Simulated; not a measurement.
Q: Isoelectronic series with 36 electrons, all held in the configuration [Kr], which need not be the ground one along the series. All-electron calculation, Dirac Kohn-Sham, PBE, spin-unpolarised, spherical densities, finite nucleus; Fermi nuclear charge, rms radius of each element as measured or else 0.836 A^(1/3) + 0.57 fm. Program: a radial shooting solver on a logarithmic mesh with Libxc functionals. Total energies (hartree) and mean radii <r> (bohr):

ion,E (hartree),4p3/2,4p1/2,4s1/2
Kr,-2790.45584,1.962,1.914,1.572
Pd10+,-5018.03249,0.9415,0.9213,0.8835
Sb15+,-6402.82805,0.7679,0.7489,0.7308
Ba20+,-7974.7324,0.6506,0.6319,0.6235
Pm25+,-9740.0905,0.5651,0.5462,0.5431
Dy30+,-11706.4859,0.4997,0.4802,0.4804
Lu35+,-13883.1201,0.4479,0.4276,0.4298
Os40+,-16281.0342,0.4057,0.3845,0.3879
Tl45+,-18913.4281,0.3705,0.3483,0.3526
Rn50+,-21796.0526,0.3408,0.3174,0.3222
Pa55+,-24949.4618,0.3154,0.2906,0.2958
Cm60+,-28397.3065,0.2932,0.2670,0.2724
Md65+,-32170.9997,0.2738,0.2459,0.2515
Sg70+,-36309.8687,0.2566,0.2269,0.2327
Rg75+,-40864.8853,0.2413,0.2094,0.2154
Lv80+,-45904.5561,0.2275,0.1933,0.1995

Estimate the row of Nb5+.

A: E (hartree) -3815.18980; 4p3/2 1.236; 4p1/2 1.212; 4s1/2 1.123.

Cost: 17 timed runs behind this took 0.09 to 0.11 s of wall time each (median 0.1 s), on one thread (processor not recorded).
